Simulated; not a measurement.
A nudged elastic band was laid between two geometries of H2Se + H4OSi (9 atoms, charge 0, multiplicity 1).

Computed with UKS PBE-D4/def2-SVP.

```json
{"movable images": "7", "climbing image": "yes", "spring": "5.0 eV/Å²", "optimiser": "quadratic models (default)", "start path": "through a guess of the saddle point", "force threshold": "0.03 eV/Å", "iteration limit": "60", "end points": "relaxed"}
```

Image 0:

```xyz
9
Properties=species:S:1:pos:R:3
Si -1.106 -0.894 0.354
H -0.145 -1.590 -0.586
H -2.456 -1.535 0.223
H -0.586 -1.126 1.754
O -1.307 0.728 -0.012
H 2.217 0.178 0.061
Se 1.997 1.628 -0.172
H -0.459 1.227 0.006
H 1.845 1.385 -1.628
```

Image 8:

```xyz
9
Properties=species:S:1:pos:R:3
Si -0.628 0.178 0.251
H 1.554 -2.799 -0.099
H -0.993 -0.837 -0.785
H -0.385 -0.453 1.596
O -1.908 1.263 0.242
H 1.729 -2.059 -0.224
Se 1.408 1.158 -0.204
H -1.787 2.042 0.815
H 1.010 1.508 -1.592
```

Problem. Which bonds break or form, and what moves?

Solution. Bonds broken: Si1–H2, H6–Se7. Bonds formed: Si1–Se7, H2–H6. H2Se + H4OSi becomes H2 + H4OSeSi.

Problem. What energy profile does the band end with?

Solution. The forces met the threshold. The highest image is number 4 of 0 to 8, 142.5 kJ/mol above the first end and 174.7 kJ/mol above the last; the last end lies 32.2 kJ/mol below the first. A vibrational analysis at the climbing image gives one clearly imaginary mode, 879i cm⁻¹: a first-order saddle point. The orbitals stay closed-shell, which can raise the energy where a bond breaks towards radicals; this wasn't checked here.

```tsv
image	path coordinate (Å)	energy (kJ/mol)	Si1–H2 (Å)	H6–Se7 (Å)	Si1–Se7 (Å)
0	0.00	0.0	1.51	1.48	4.03
1	0.65	1.6	1.52	1.49	3.80
2	1.31	11.3	1.52	1.49	3.53
3	1.96	60.1	1.56	1.56	3.11
4	2.61	142.5	1.76	1.92	2.74
5	3.46	56.0	2.28	2.34	2.43
6	4.30	-9.6	2.86	2.66	2.33
7	5.15	-30.3	3.46	3.02	2.31
8	5.99	-32.2	3.71	3.23	2.30
```

Problem. What is the geometry of the highest image?

Solution. 
```xyz
9
Properties=species:S:1:pos:R:3:forces:R:3
Si -0.584 -0.508 0.314 0.01 -0.01 0.00
H 0.651 -1.480 -0.487 0.00 0.00 0.00
H -1.506 -1.569 -0.225 0.00 0.00 0.00
H -0.150 -0.836 1.709 0.00 0.00 0.00
O -1.529 0.824 -0.056 -0.01 0.01 -0.01
H 1.165 -0.688 -0.342 0.00 0.00 0.00
Se 1.630 1.105 0.167 0.00 0.00 0.00
H -1.052 1.651 0.163 0.00 0.00 0.00
H 1.375 1.501 -1.243 0.00 0.00 0.00
```

Problem. What are the harmonic wavenumbers there?

Solution. 879i, 170, 210, 268, 329, 458, 583, 664, 731, 788, 850, 899, 918, 991, 1043, 1301, 2042, 2149, 2191, 2348, 3665 cm⁻¹.

Run time: 5.3 min on 2 threads of Arm Neoverse V1, with other jobs on the host, peak memory 0.16 GiB.
